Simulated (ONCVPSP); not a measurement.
## Np ONCV: all-electron and pseudo phase curves

```
Element                 : neptunium (Np)
Generator               : ONCVPSP 4.0.1
Type                    : optimised norm-conserving Vanderbilt (ONCV)
Functional              : PW91
Relativity              : scalar-relativistic
Frozen core             : [Xe] 4f14 5d10
Valence charge          : 15
Reference configuration : 5f4 6s2 6p6 6d1 7s2
Partial waves           : 6s+7s: rc 2.70 bohr, ncon 4, nbas 7, qcut 4.2 1/bohr, 2 projectors; 6p: rc 2.90 bohr, ncon 4, nbas 7, qcut 4 1/bohr, 2 projectors, debl 3.4 Ha; 6d: rc 2.90 bohr, ncon 4, nbas 8, qcut 3 1/bohr, 2 projectors, debl 1.2 Ha; 5f: rc 1.85 bohr, ncon 3, nbas 8, qcut 8.5 1/bohr, 3 projectors, debl 1.5 Ha
Local potential         : polynomial inside 1.80 bohr (lpopt 5, dvloc0 2 Ha)
Core correction         : none
```

The phase is arctan(r·R′/R) of the radial function R(r), unwrapped; energies in Ha, scanned from -3 to 5 Ha. A pole is an energy at which the radial function vanishes at the test radius. The pseudo phase is shifted by a multiple of π to meet the all-electron one at the reference energy, and phase errors are pseudo minus all-electron; the curves can meet again beyond the range given. Levels narrower than the energy grid can be missing from the lists of poles.

Q: For each channel, where are the poles, and over which energies does the pseudopotential scatter like the atom?

A:

```csv
channel,radius (bohr),reference energy (Ha),"poles, all-electron","poles, pseudo",unbroken range about the reference energy with phases within 0.05 rad,phase error 1 Ha above the reference energy (rad)
s,2.74,-0.16,"-1.78, 1.81","-1.78, 1.66, 2.90",below 2.0,-0.004
p,2.95,-0.88,"-0.76, 2.25","-0.76, 2.25",below 0.4,-0.016
d,2.95,-0.08,"0.47, 3.63","0.47, 3.56",below 4.6,-0.000
f,1.88,-0.16,0.35,0.35,the whole range,-0.000
```

Phases in the f channel:

```
E (Ha)  all-electron  pseudo
 -2.98         1.292   1.292
 -2.54         1.259   1.259
 -2.10         1.212   1.212
 -1.66         1.135   1.135
 -1.22         0.981   0.981
 -0.78         0.519   0.518
 -0.34        -0.839  -0.839
  0.10        -1.437  -1.437
  0.54        -1.644  -1.644
  0.98        -1.782  -1.782
  1.42        -1.934  -1.934
  1.86        -2.186  -2.186
  2.30        -2.751  -2.752
  2.74        -3.661  -3.661
  3.18        -4.163  -4.163
  3.62        -4.377  -4.377
  4.06        -4.489  -4.489
  4.50        -4.560  -4.560
  4.94        -4.609  -4.609
```

Run time: the ONCVPSP run behind this needed 8.5 s of wall time on one thread (processor not recorded).
